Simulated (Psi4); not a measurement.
I₃Pb, charge -1, singlet, at a GFN2-xTB geometry (such geometries of metal compounds can be far from the true shape) (core potentials on I, Pb) (a gas-phase anion, which may not be bound at this level). Base run: Psi4 with TPSS/def2-SV(P).

Geometry (Å):
```xyz
4

Pb    -0.0080    -0.0094     0.8105
I      0.4290    -2.5253    -0.4432
I      1.9829     1.6376    -0.3795
I     -2.3995     0.9023    -0.4314
```
Charge -1, spin multiplicity 1.
All else is at Psi4's defaults (density fitting).
Base energy -1085.85364 Eh.

The base run was repeated with changes; each row names its change, and settings that it needs were set with it.

```json
[
 {"change": "base", "ΔE vs base (eV)": "0.00", "<S^2>": "0.000", "SCF cycles": "9", "outcome": "converged"},
 {"change": "charge = -1; multiplicity = 5", "ΔE vs base (eV)": "-", "<S^2>": "-", "SCF cycles": "-", "outcome": "not converged"},
 {"change": "charge = -1; multiplicity = 3", "ΔE vs base (eV)": "3.30", "<S^2>": "2.002", "SCF cycles": "11", "outcome": "converged"},
 {"change": "reference = unrestricted", "ΔE vs base (eV)": "0.00", "<S^2>": "0.000", "SCF cycles": "9", "outcome": "converged"},
 {"change": "charge = 1; multiplicity = 1", "ΔE vs base (eV)": "-", "<S^2>": "-", "SCF cycles": "-", "outcome": "not converged"},
 {"change": "charge = -2; multiplicity = 2", "ΔE vs base (eV)": "3.84", "<S^2>": "0.751", "SCF cycles": "9", "outcome": "converged"},
 {"change": "charge = 0; multiplicity = 4", "ΔE vs base (eV)": "-", "<S^2>": "-", "SCF cycles": "-", "outcome": "not converged"},
 {"change": "charge = 0; multiplicity = 2", "ΔE vs base (eV)": "3.95", "<S^2>": "0.752", "SCF cycles": "12", "outcome": "converged"}
]
```

Open shells are given as the SCF converged; they aren't shown to be the lowest states, and a large step between rows can be another state.

All states are at the same geometry, so the differences are vertical. Another spin state of an ion may lie lower. Anions depend strongly on diffuse functions, and one that lies above the neutral species isn't bound at this level. A row whose <S^2> is well above S(S+1) is a mixture of spin states.
